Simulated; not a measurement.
Values are calculated unless marked as measured or tabulated.
All-electron atom: Bk96+ in 1s1.

Level of theory: scalar-relativistic Kohn-Sham, r2SCAN, spin-polarised, spherical densities, finite nucleus; open shells are filled with parallel spins first (spin-orbit coupling, left out, can overturn this in heavy ions); meta-GGA in the generalised Kohn-Sham scheme; Fermi nuclear charge, rms radius 5.82 fm (estimated from 0.836 A^(1/3) + 0.57 fm) (a radial shooting solver on a logarithmic mesh with Libxc functionals).

Energy parts (hartree):
| part | energy |
|---|---|
| total | -5503.4061 |
| kinetic | 7724.8147 |
| electron-nucleus | -13227.6382 |
| Hartree | 38.6728 |
| exchange-correlation | -39.2555 |

Orbitals (lengths in bohr, moments of r in powers of bohr):
orbital	occ.	eigenvalue (hartree)	<r^4>	<r>	<r^2>
1s up	1	-5478.037	1.400e-07	0.01247	0.0002198

The highest occupied level is 1s up at -149065 eV. For comparison, the ionisation energy in NIST's Atomic Spectra Database is 149398 eV (theoretical). In exact Kohn-Sham theory the highest level is minus the ionisation energy, but local and semilocal functionals leave it too shallow, through self-interaction and a potential that decays too fast; potentials with the right tail come closer. The density falls to 0.001 e/bohr^3 at r = 0.09 bohr. Spin moment in Bohr magnetons: 1. The spin density at the nucleus is 4430980 e/bohr^3 (1s 4430980). The electron density at the nucleus is 4.431e+06 e/bohr^3 (large components only). Summed over all electrons, <r^2> = 0.0002198 bohr^2, which gives a Langevin (diamagnetic) susceptibility term of -0.000174 x 10^-6 cm^3/mol.

The calculation behind this took 0.03 s of wall time on one thread (processor not recorded).
